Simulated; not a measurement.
Reactions of `NB[SiH](F)Cl`.

Isolated molecules relaxed with PBE0-D4/def2-TZVP; ΔE leaves out vibrations. CCSD(T)/CBS adds triple-zeta CCSD(T) − MP2 to the extrapolated MP2 energy (def2 sets, frozen cores). This one scheme is used for every species, atoms too. For atomizations the MP2-based limit and the directly extrapolated one differ by several kJ/mol either way, and by 10 to 25 for some Ge, Se and Sn compounds, so smaller differences from it don't rank the levels. Functionals use def2-TZVPP. No spin–orbit coupling; open shells (•) take unrestricted orbitals. Spin–orbit coupling would lower the free atoms: a little for B, Cl, F, Si. Bonds to Ge are less sure, by a few kJ/mol each and by 10 to 20 or more in all where they break to atoms, as the def2 sets lack core-valence functions. Scalar relativity is left out up to krypton. One conformer a species, not always the lowest.

```
                                                                reaction  PBE0-D4 (kcal/mol)  ωB97M-V (kcal/mol)
                             `NB[SiH](F)Cl` + BH₃ → `B[SiH](Cl)BN` + H–F                31.1                36.1
               `NB[SiH](F)Cl` + `CO[SiH3]` → `CBN` + `F[SiH](Cl)O[SiH3]`               -56.2               -59.3
          `NB[SiH](F)Cl` + `[NH2][GeH3]` → `F[SiH](Cl)[NH][GeH3]` + `BN`               -21.6               -24.6
                      `NB[SiH](F)Cl` + `N=CO` → `NB/N=C/O` + `F[SiH2]Cl`               -17.4               -19.2
                                `NB[SiH](F)Cl` + H₂ → `NB[SiH2]Cl` + H–F                27.9                30.5
                                        `NB[SiH](F)Cl` → `NB(F)[SiH2]Cl`                 1.2                 2.3
                        `NB[SiH](F)Cl` → B• + Cl• + F• + 4 H• + N• + Si•               783.9               789.9
                                       `NB[SiH](F)Cl` → `F[Si]Cl` + `BN`                34.6                28.6
`NB[SiH](F)Cl` + `[BH2][GeH2][O]C` → `CO[SiH](F)Cl` + `[BH2][GeH2][BH]N`               -25.5               -26.4
```

(1) Give the CCSD(T)/CBS values in the same order. (Best estimate.)

Largest T1 diagnostic: 0.015, for `NB/N=C/O`.

Results:

(1) The calculation gave: 34.3, -59.7, -24.4, -18.4, 29.2, 3.1, 784.8, 32.1, -27.1 kcal/mol.

Wall times of runs on species here (2 to 11 atoms): PBE0-D4/def2-TZVPP single point (20 runs), 0.05 to 13 s each; B97M-V/def2-TZVPP single point (17 runs), 0.15 to 18 s each; wB97M-V/def2-TZVPP single point (20 runs), 0.15 to 19 s each; PBE0-D4/def2-TZVP relaxation (20 runs), 0.15 to 85 s each; CCSD(T)/def2-TZVPP single point (20 runs), 0.1 s to 6.2 min each; PBE0-D4/def2-TZVP vibrational analysis (17 runs), 0.15 s to 5.3 min each. They ran on 2 to 4 threads of various AMD EPYC, Arm Neoverse and Intel Xeon processors (where recorded). Some hosts were shared with other jobs. The program was a development build.
